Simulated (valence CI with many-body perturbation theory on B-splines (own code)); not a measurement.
**A CI+MBPT run for Bk XVII**

Calculated by configuration interaction combined with many-body perturbation theory (CI+MBPT): three valence electrons over a frozen Dirac-Fock core [Xe] 4f14 5d10, a basis of 5 s, 5 p, 5 d, 5 f, 2 g functions for each j, with the one-electron correlation potential Σ1 (screened to all orders), the two-electron term Σ2, the three-electron term Σ3, Breit, model QED; selected single and double excitations, second order for the rest (own B-spline code, finite nucleus).

Command, and the settings that its task file holds:

```sh
python run_cv.py task.json out
```

```
atom Bk  Z=97  mass_number=247  rms_radius_fm=5.8153
core [Xe] 4f14 5d10
valence 5f1 6s2
avg = 1
basis = S
breit = 1
cap = 10000
capref = 1200
cscale = 1
de = 0.0
dress = 0
eps = 2e-08
h = 0.27
hh = 1
l2 = 3
lcore = 6
maxit = 60
n2 = 5
natural = 1
nlev = 21
nno = [2, 2, 3, 3, 2]
nroot = 26
nsp = [3, 3, 2, 2, 0]
pt2 = 1
qed = 1
rpa = 1
s1 = 3
s2 = 1
s3 = 1
screen = 1
tol = 2e-05
```

It took 110 s on 1 thread of Arm Neoverse N1, with other jobs on the host.

Log. The first blocks belong to the next ion, which gives the ionisation energy. Fields: 2J, parity (1 odd), roots, reference size, generating configurations, candidates as configurations/state functions, variational space P, stored matrix elements, Davidson steps; e2 is the range of second-order energies in hartree. The first line gives the box (bohr), its intervals, the orbitals and the steps of their self-consistent field. Window is the range of levels sought, series limit the energy at which the first omitted orbital would enter, core excitation an estimate of the first excitation out of the core, left out the lowest levels not solved, and shifts from estimates the range by which levels moved from their first estimate, all in cm⁻¹.

```
rmax 11.1 intervals 61 orbitals 39 references ['5f 6s2', '6s2 6p', '5f2 6s', '5f 6s 6p', '6s 6p2'] scf 4 t 1.9
2J=0 par=0 roots 2 ref 17 generators 7 cand 94/94 P 108/108 nnz 0 it 0
2J=0 par=0 roots 2 ref 17 generators 11 cand 3/3 P 111/111 nnz 0 it 0
   second order: generators 19 cand 0/0 e2 -0.00000 -0.00000
reference levels 492, estimated 37, window 270918 1/cm; series limit 1009732, core excitation 1033132
2J=1 par=1 roots 1 ref 22 generators 4 cand 924/1346 P 381/540 nnz 0 it 0
2J=1 par=1 roots 1 ref 22 generators 12 cand 2004/3012 P 606/878 nnz 0 it 0
   second order: generators 22 cand 2582/3902 e2 -0.00001 -0.00001
2J=5 par=1 roots 1 ref 44 generators 3 cand 1038/2492 P 468/1008 nnz 0 it 0
2J=5 par=1 roots 1 ref 44 generators 9 cand 2015/5460 P 623/1454 nnz 0 it 5
   second order: generators 19 cand 3053/8126 e2 -0.00001 -0.00001
2J=7 par=1 roots 1 ref 40 generators 3 cand 952/2405 P 453/991 nnz 0 it 0
2J=7 par=1 roots 1 ref 40 generators 9 cand 1912/5441 P 619/1465 nnz 0 it 5
   second order: generators 17 cand 2885/7998 e2 -0.00001 -0.00001
2J=3 par=1 roots 1 ref 41 generators 4 cand 1210/2482 P 445/859 nnz 0 it 0
2J=3 par=1 roots 1 ref 41 generators 13 cand 2538/5567 P 707/1416 nnz 0 it 5
   second order: generators 22 cand 3122/7161 e2 -0.00001 -0.00001
2J=5 par=0 roots 7 ref 56 generators 8 cand 628/1782 P 1294/3282 nnz 2e+06 it 4
2J=5 par=0 roots 7 ref 56 generators 33 cand 2217/6064 P 1562/3952 nnz 2.5e+06 it 7
   second order: generators 65 cand 2954/7926 e2 -0.00001 -0.00000
2J=1 par=0 roots 3 ref 27 generators 7 cand 696/1051 P 942/1453 nnz 0 it 5
2J=1 par=0 roots 3 ref 27 generators 20 cand 1756/2607 P 1215/1882 nnz 0 it 5
   second order: generators 48 cand 2468/3745 e2 -0.00001 -0.00000
2J=7 par=0 roots 7 ref 53 generators 7 cand 564/1679 P 1224/3239 nnz 2e+06 it 4
2J=7 par=0 roots 7 ref 53 generators 27 cand 1928/5513 P 1445/3853 nnz 2.6e+06 it 7
   second order: generators 61 cand 2482/7300 e2 -0.00001 -0.00000
2J=3 par=0 roots 4 ref 46 generators 6 cand 752/1720 P 1062/2376 nnz 0 it 4
2J=3 par=0 roots 4 ref 46 generators 19 cand 2107/4776 P 1357/3005 nnz 1.5e+06 it 5
   second order: generators 42 cand 2440/5763 e2 -0.00001 -0.00000
2J=9 par=0 roots 5 ref 44 generators 5 cand 597/1551 P 988/2617 nnz 1.5e+06 it 4
2J=9 par=0 roots 5 ref 44 generators 20 cand 1728/4762 P 1225/3179 nnz 1.9e+06 it 9
   second order: generators 46 cand 2207/6041 e2 -0.00001 -0.00000
2J=11 par=0 roots 3 ref 29 generators 2 cand 287/705 P 601/1599 nnz 0 it 4
2J=11 par=0 roots 3 ref 29 generators 11 cand 1622/4030 P 778/2065 nnz 0 it 5
   second order: generators 27 cand 1911/4583 e2 -0.00001 -0.00000
2J=13 par=0 roots 2 ref 16 generators 2 cand 204/500 P 470/1022 nnz 0 it 0
2J=13 par=0 roots 2 ref 16 generators 5 cand 924/2189 P 626/1368 nnz 0 it 5
   second order: generators 21 cand 1410/3030 e2 -0.00001 -0.00000
left out: unestimated 407374, estimated 313572, shifts from estimates 0 to 21
operators 12.3
```

The Davidson iterations converged. The settings are bad on purpose, so the numbers may not be properties of the ion.

No measured levels were compared; by estimate terms of the open shell hold to a few per cent of their energy, and close levels can change places; configurations with another count of f electrons can be misplaced by thousands of cm⁻¹. The lowest computed level is not the ground level that NIST lists (2F°5/2, for many ions itself from theory).

| Item | Value |
| --- | --- |
| Valence energy | -37.43215 hartree |
| Ionisation energy | 300.9 eV (NIST: 303 ± 15 eV (theoretical)) |
| Reference configurations for the orbitals | 5f 6s2, 6s2 6p, 5f2 6s, 5f 6s 6p, 6s 6p2 |
| Radial orbitals | 39 |
| Box radius | 11.09 bohr |
| Largest variational space | 3952 |
| Lowest levels | (6s^2 6p1/2) J=1/2 0.000, (5f5/2 6s^2) J=5/2 1.638, (5f7/2 6s^2) J=7/2 4.186, (6s^2 6p3/2) J=3/2 25.716, (5f5/2 6s 6p1/2) J=5/2 [a] 26.944, (6s 6p1/2^2) J=1/2 28.465, (5f5/2 6s 6p1/2) J=7/2 28.764, (5f5/2 6s 6p1/2) J=3/2 28.913, (5f5/2 6s 6p1/2) J=5/2 [b] 29.330, (5f5/2^2 6s) J=7/2 29.395, (5f7/2 6s 6p1/2) J=7/2 [a] 30.053, (5f5/2^2 6s) J=9/2 30.072, (5f5/2^2 6s) J=3/2 31.124, (5f7/2 6s 6p1/2) J=9/2 31.319 eV |

Levels are named by their leading jj configuration (3d3/2^4 stands for four electrons in 3d with j = 3/2), which in mixed levels can hold well under half, so a name can repeat and another be missing. Letters in brackets count levels of one name in rising energy.
